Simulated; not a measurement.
[(Me)3Hf]2S (C6H18Hf2S), relaxed as a singlet with RKS r2SCAN-D4/def2-SVP, starting from the GFN2-xTB geometry. Force threshold 0.03 eV/Å.

In the def2 sets Hf takes a core potential; there is no spin–orbit coupling.

Start:

```xyz
27

Hf   -0.4386    1.2827   -1.2520
C     0.1670    2.7257   -2.9209
C    -2.6830    1.7488   -1.0187
C     0.1718   -0.8209   -2.0280
S     0.9251    1.7813    0.8007
Hf    0.7797   -0.6138    1.5539
C    -1.3713   -1.3620    1.1048
C     0.9778   -0.6992    3.8301
C     2.5790   -1.8953    0.9005
H    -0.2731    2.4641   -3.8934
H    -0.1533    3.7529   -2.6961
H     1.2556    2.7597   -3.0624
H    -2.9991    1.8652    0.0270
H    -2.9501    2.6923   -1.5160
H    -3.3500    0.9906   -1.4513
H     0.9282   -0.7658   -2.8240
H     0.6051   -1.4935   -1.2651
H    -0.6674   -1.3838   -2.4610
H    -1.8960   -0.7948    0.3139
H    -2.0275   -1.3014    1.9848
H    -1.4127   -2.4117    0.7808
H     0.1667   -0.1658    4.3430
H     0.9804   -1.7270    4.2186
H     1.9188   -0.2346    4.1568
H     3.3094   -2.0020    1.7149
H     3.1377   -1.4710    0.0556
H     2.3197   -2.9208    0.6035
```

Problem. Estimate the energy that the relaxation releases and the steps that it takes.

Solution. 0.55 eV, in 7 steps; 50 s on 4 threads of Arm Neoverse V2 on a shared host. No frequencies were taken in this run, so the end may be a saddle point.

Problem. Does the start keep its bonding?

Solution. By distances, no bond broke or formed. The bond that changes most is Hf1–C4, from 2.32 to 2.21 Å (atoms count from 1).

Problem. Predict the relaxed structure.

Solution. 
Cartesian coordinates in Å:
```
Hf -0.3811 1.3644 -1.3382
C 0.2555 2.8141 -2.8778
C -2.5696 1.5918 -1.1146
C 0.0295 -0.6439 -2.1695
S 0.8624 1.6728 0.7481
Hf 0.7750 -0.5907 1.6806
C -1.1898 -1.5151 1.2576
C 0.9890 -0.5581 3.8781
C 2.3590 -1.9324 0.9180
H -0.2669 2.6143 -3.8352
H 0.0204 3.8563 -2.5897
H 1.3419 2.7663 -3.0801
H -2.9068 1.6473 -0.0633
H -2.8987 2.5270 -1.6109
H -3.1220 0.7610 -1.5948
H 0.7363 -0.5521 -3.0183
H 0.4713 -1.3749 -1.4658
H -0.8985 -1.1020 -2.5643
H -1.8061 -0.9919 0.5016
H -1.7891 -1.5473 2.1895
H -1.0719 -2.5593 0.9079
H 0.1842 0.0177 4.3725
H 0.9533 -1.5891 4.2844
H 1.9519 -0.1153 4.1951
H 3.1205 -2.0907 1.7080
H 2.8893 -1.5400 0.0310
H 1.9610 -2.9303 0.6501
```
Bond lengths (bridged metal pairs left out): 6 × C–Hf 2.21 Å; 2 × Hf–S 2.45 Å; 18 × C–H 1.11 Å.
